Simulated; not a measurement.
Consider the redistribution: `B[SiH](F)F` + `OBCCCl` → `B[Si](O)(F)F` + `BCCCl`.

Computed with an electronic-structure code on PBE0-D4/def2-TZVP structures; ΔE is electronic, products minus reactants. CCSD(T)/CBS is the MP2 limit (def2-TZVPP, def2-QZVPP) plus CCSD(T) − MP2 in def2-TZVPP, frozen cores. DFT in def2-TZVPP. B3LYP here is the variant with VWN-RPA as its local correlation; programs differ in this. Each species was taken in one conformer, which may not be the lowest.

`B[SiH](F)F`:

Cartesian coordinates in Å:
```
B -1.190 0.061 0.273
Si 0.768 -0.059 -0.175
F 1.081 0.584 -1.599
F 1.657 0.742 0.877
H -1.557 0.131 1.407
H -2.020 0.001 -0.584
H 1.261 -1.460 -0.199
```

`OBCCCl`:

Z-matrix (Å, degrees):
```
C
B 1 1.570
C 1 1.511 2 113.5
H 1 1.102 2 107.0 3 -118.6
H 1 1.094 2 111.3 3 125.7
O 2 1.352 1 118.8 3 -147.5
H 2 1.205 1 121.3 3 34.9
Cl 3 1.794 1 110.7 2 61.0
H 3 1.090 1 111.8 2 -56.8
H 3 1.089 1 113.0 2 179.7
H 6 0.960 2 113.4 1 -178.1
```

`B[Si](O)(F)F`:

```xyz
8

B    -0.408   -1.312    0.621
Si    0.124    0.534    0.061
O     0.197    0.607   -1.559
F    -0.938    1.574    0.635
F     1.519    1.024    0.654
H     0.190   -1.921    1.454
H    -1.360   -1.827    0.119
H     0.675    1.320   -1.986
```

`BCCCl`:

```xyz
10

B     1.245   -0.371   -0.662
C     0.109   -0.440    0.398
C    -1.065    0.489    0.199
Cl   -0.549    2.194    0.371
H     2.296   -0.899   -0.446
H     1.060    0.142   -1.729
H     0.496   -0.367    1.420
H    -0.249   -1.485    0.319
H    -1.485    0.398   -0.802
H    -1.857    0.339    0.933
```

| level | ΔE (kcal/mol) | difference from CCSD(T)/CBS |
| --- | --- | --- |
| PBE-D4 | 7.5 | 2.7 |
| r2SCAN-D4 | 5.4 | 0.6 |
| PBE0-D4 | 6.3 | 1.5 |
| B3LYP-D4 | 5.5 | 0.7 |
| ωB97X-V | 5.2 | 0.4 |
| ωB97M-V | 5.3 | 0.5 |
| B2PLYP | 5.5 | 0.7 |
| PBE | 7.8 | 3.0 |
| r2SCAN | 5.4 | 0.6 |
| PBE0 | 6.5 | 1.7 |
| B3LYP | 6.0 | 1.2 |
| HF/def2-TZVPP | 3.0 | -1.8 |
| MP2/def2-TZVPP | 5.0 | 0.2 |
| SCS-MP2/def2-TZVPP | 5.0 | 0.2 |
| CCSD/def2-TZVPP | 5.0 | 0.2 |
| CCSD(T)/def2-TZVPP | 5.5 | 0.7 |
| HF/def2-QZVPP | 2.8 | -2.0 |
| MP2/def2-QZVPP | 4.6 | -0.2 |
| SCS-MP2/def2-QZVPP | 4.6 | -0.2 |
| HF/CBS(def2) | 2.8 | -2.0 |
| MP2/CBS(def2) | 4.4 | -0.4 |
| CCSD/CBS(def2) | 4.3 | -0.5 |
| CCSD(T)/CBS | 4.8 | 0 |

Largest T1 diagnostic among the species: 0.012.

From PBE to PBE0 (25 % exact exchange), in def2-TZVPP and without D4, ΔE moves by −1.3 kcal/mol. In def2-TZVPP, CCSD(T) changes the Hartree–Fock value by +2.5 kcal/mol (the triples alone add +0.5 kcal/mol) and MP2 changes it by +2.0 kcal/mol.

CCSD(T)/CBS has its own doubt, a few kJ/mol and more with outer-core shells, so smaller differences from it don't rank the levels.

Wall-clock times of runs on species here (7 to 11 atoms): PBE-D4/def2-TZVPP single point (4 runs), 2 to 2.6 s each on 2 to 4 threads; B3LYP-D4/def2-TZVPP single point (4 runs), 3 to 4.6 s each on 2 to 4 threads; wB97X-V/def2-TZVPP single point (4 runs), 6 to 8 s each on 2 to 4 threads; B97M-V/def2-TZVPP single point (3 runs), 7 to 11 s each on 2 threads; PBE0-D4/def2-TZVP relaxation (4 runs), 23 to 40 s each on 2 to 4 threads; PBE0-D4/def2-TZVP vibrational analysis (3 runs), 64 s to 2 min each on 2 threads. They ran on Arm Neoverse V1 or Arm Neoverse V2. The hosts were shared with other jobs. The program was a development build.
